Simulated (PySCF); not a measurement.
Isomers of C5H12O2Si, mass 132.061 u with the commonest isotopes. The calculation used PBE0/pcSseg-1 in PySCF (dipole) on a GFN2-xTB geometry, gas phase. One conformer each, none proved a minimum here; rigid rotors.

**Question.** Order these by out-of-plane moment Σ m c² = (Ia + Ib − Ic)/2, smallest first.
A. `[CH3:1][O:2][CH2:3][C@H:4]1[CH2:5][CH2:6][SiH2:7][O:8]1` with C1–O2–C3–C4 179°, O2–C3–C4–C5 65°, C3–C4–C5–C6 159°, C4–C5–C6–Si7 -33°, C5–C6–Si7–O8 19°, C6–Si7–O8–C4 2°
B. `[CH3:1]/[CH:2]=[CH:3]\[SiH:4]([O:5][CH3:6])[O:7][CH3:8]` with C2–C3–Si4–O5 -54°, C3–Si4–O5–C6 -48°, C3–Si4–O7–C8 179°
C. `[CH3:1][C@@H:2]1[SiH2:3][O:4][C@:5]1([CH3:6])[CH2:7][OH:8]` with O4–C5–C7–O8 -48°, C5–C7–O8–H 55°
D. `[CH3:1][O:2][CH2:3][CH2:4][C@H:5]([SiH3:6])[CH:7]=[O:8]` with C1–O2–C3–C4 -177°, O2–C3–C4–C5 63°, C3–C4–C5–Si6 -170°, C4–C5–C7–O8 22°
E. `[CH3:1]/[CH:2]=[CH:3]/[SiH:4]([O:5][CH3:6])[O:7][CH3:8]` with C2–C3–Si4–O5 125°, C3–Si4–O5–C6 62°, C3–Si4–O7–C8 175°

**Answer.** A (16.96 u·Å²), E (22.37 u·Å²), B (37.50 u·Å²), D (46.56 u·Å²), C (118.45 u·Å²).

**Question.** Order these by dipole moment, largest first.
A. `[CH3:1][O:2][CH2:3][C@H:4]1[CH2:5][CH2:6][SiH2:7][O:8]1` with C1–O2–C3–C4 179°, O2–C3–C4–C5 65°, C3–C4–C5–C6 159°, C4–C5–C6–Si7 -33°, C5–C6–Si7–O8 19°, C6–Si7–O8–C4 2°
B. `[CH3:1]/[CH:2]=[CH:3]\[SiH:4]([O:5][CH3:6])[O:7][CH3:8]` with C2–C3–Si4–O5 -54°, C3–Si4–O5–C6 -48°, C3–Si4–O7–C8 179°
C. `[CH3:1]/[CH:2]=[CH:3]/[SiH:4]([O:5][CH3:6])[O:7][CH3:8]` with C2–C3–Si4–O5 125°, C3–Si4–O5–C6 62°, C3–Si4–O7–C8 175°
D. `[CH3:1][O:2][CH2:3][CH2:4][C@H:5]([SiH3:6])[CH:7]=[O:8]` with C1–O2–C3–C4 -177°, O2–C3–C4–C5 63°, C3–C4–C5–Si6 -170°, C4–C5–C7–O8 22°
E. `[CH3:1][C@@H:2]1[SiH2:3][O:4][C@:5]1([CH3:6])[CH2:7][OH:8]` with O4–C5–C7–O8 -48°, C5–C7–O8–H 55°

**Answer.** D (1.96 D), E (1.50 D), B (1.10 D), A (0.98 D), C (0.75 D).

**Question.** Order these by radius of gyration √(Σ m r²/M), largest first.
A. `[CH3:1]/[CH:2]=[CH:3]\[SiH:4]([O:5][CH3:6])[O:7][CH3:8]` with C2–C3–Si4–O5 -54°, C3–Si4–O5–C6 -48°, C3–Si4–O7–C8 179°
B. `[CH3:1][C@@H:2]1[SiH2:3][O:4][C@:5]1([CH3:6])[CH2:7][OH:8]` with O4–C5–C7–O8 -48°, C5–C7–O8–H 55°
C. `[CH3:1][O:2][CH2:3][CH2:4][C@H:5]([SiH3:6])[CH:7]=[O:8]` with C1–O2–C3–C4 -177°, O2–C3–C4–C5 63°, C3–C4–C5–Si6 -170°, C4–C5–C7–O8 22°
D. `[CH3:1]/[CH:2]=[CH:3]/[SiH:4]([O:5][CH3:6])[O:7][CH3:8]` with C2–C3–Si4–O5 125°, C3–Si4–O5–C6 62°, C3–Si4–O7–C8 175°

**Answer.** C (2.332 Å), D (2.306 Å), A (2.159 Å), B (1.852 Å).

```
                   SMILES  point group  Ia (u·Å²)  Ib (u·Å²)  Ic (u·Å²)      κ  μa (D)  μb (D)  μc (D)
C[C@@H]1[SiH2]O[C@]1(C)CO           C1     264.92     306.71     334.73  -0.31    0.61    0.55    1.26
        C/C=C\[SiH](OC)OC           C1     202.80     450.35     578.15  -0.69    0.14    0.75    0.80
        C/C=C/[SiH](OC)OC           C1     246.98     477.43     679.66  -0.52    0.07    0.74    0.12
     COCC[C@H]([SiH3])C=O           C1     195.34     569.26     671.47  -0.85    0.99    1.56    0.65
      COC[C@H]1CC[SiH2]O1           C1     107.00     599.27     672.34  -0.95    0.44    0.64    0.60
```

Timing: 5 timed runs behind this (PBE0/pcSseg-1 NMR shielding; inputs of 20 atoms) needed 36 to 74 s of wall time each (median 43 s), on one thread of Arm Neoverse N1 or Arm Neoverse V1. The hosts were shared, so the times are rough.
